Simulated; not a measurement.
Values are calculated unless marked as measured or tabulated.
Exchange energies: the exact (Fock) value of the Kohn-Sham orbitals and density-functional approximations, as 100 (|E| - |E exact|)/|E exact|, negative where the magnitude is too small. Species: Mt4+ [Rn] 5f14 6d5; Tc+ [Kr] 4d5 5s1. Code: a radial shooting solver on a logarithmic mesh with Libxc functionals. Model: non-relativistic Kohn-Sham, PBE, spin-polarised, spherical densities, point nucleus. Every spin shell is full or empty, so the densities are truly spherical. Functionals are evaluated on that one density, not self-consistently.

functional           Mt4+       Tc+
exact (hartree)  -568.731  -124.213
LDA                 -3.33     -5.16
B88                 +0.02     +0.05
PBEsol              -1.61     -2.38
PW91                0.00     +0.01
OPTX                +2.23     +1.07
WC                  -0.57     -0.90
SOGGA               -1.62     -2.40
B86b                -0.06     +0.03
G96                 +0.45     +0.35
SCAN                -0.05     +0.22
r2SCAN              -0.27     -0.06
MS2                 -0.71     -0.51
TASK                -1.61     -2.30

Cost: of two timed runs behind this, the shorter needed 0.3 s of wall time and the longer 0.5 s, on one thread (processor not recorded).
